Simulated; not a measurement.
Species: Lr46+. Configuration: [Kr] 4d10 4f11 (the NIST ground configuration). All-electron calculation, Dirac Kohn-Sham, Slater X-alpha with alpha = 0.644, spin-unpolarised, spherical densities, point nucleus; open shells fill j = l - 1/2 first. Program: a radial shooting solver on a logarithmic mesh with Libxc functionals.

Unscreened Slater integrals over Kohn-Sham orbitals (eV). Large and small components are both included.

\begin{tabular}{lr}
integral & value \\ \hline
F0(4f7/2,4f7/2) & 90.493 \\
F2(4f7/2,4f7/2) & 48.188 \\
F4(4f7/2,4f7/2) & 31.511 \\
F6(4f7/2,4f7/2) & 23.076 \\
F0(4f7/2,4f5/2) & 91.213 \\
F2(4f7/2,4f5/2) & 48.451 \\
F4(4f7/2,4f5/2) & 31.654 \\
G2(4f7/2,4f5/2) & 47.765 \\
G4(4f7/2,4f5/2) & 31.226 \\
G6(4f7/2,4f5/2) & 22.864 \\
F0(4f7/2,4d5/2) & 86.077 \\
F2(4f7/2,4d5/2) & 42.749 \\
F4(4f7/2,4d5/2) & 27.704 \\
G1(4f7/2,4d5/2) & 43.603 \\
G3(4f7/2,4d5/2) & 30.100 \\
G5(4f7/2,4d5/2) & 22.115 \\
F0(4f7/2,4d3/2) & 87.683 \\
F2(4f7/2,4d3/2) & 43.844 \\
G3(4f7/2,4d3/2) & 31.258 \\
G5(4f7/2,4d3/2) & 22.868 \\
F0(4f5/2,4f5/2) & 91.958 \\
F2(4f5/2,4f5/2) & 48.747 \\
F4(4f5/2,4f5/2) & 31.824 \\
F0(4f5/2,4d5/2) & 86.681 \\
F2(4f5/2,4d5/2) & 42.725 \\
F4(4f5/2,4d5/2) & 27.583 \\
G1(4f5/2,4d5/2) & 42.942 \\
G3(4f5/2,4d5/2) & 29.662 \\
G5(4f5/2,4d5/2) & 21.797 \\
F0(4f5/2,4d3/2) & 88.329 \\
F2(4f5/2,4d3/2) & 43.867 \\
G1(4f5/2,4d3/2) & 45.779 \\
G3(4f5/2,4d3/2) & 31.313 \\
F0(4d5/2,4d5/2) & 83.683 \\
F2(4d5/2,4d5/2) & 42.534 \\
F4(4d5/2,4d5/2) & 28.873 \\
F0(4d5/2,4d3/2) & 85.081 \\
F2(4d5/2,4d3/2) & 43.054 \\
G2(4d5/2,4d3/2) & 42.584 \\
G4(4d5/2,4d3/2) & 28.924 \\
F0(4d3/2,4d3/2) & 86.585 \\
F2(4d3/2,4d3/2) & 43.754 \\
\end{tabular}

Time and hardware: the calculation behind this took 0.17 s of wall time on one thread (processor not recorded).
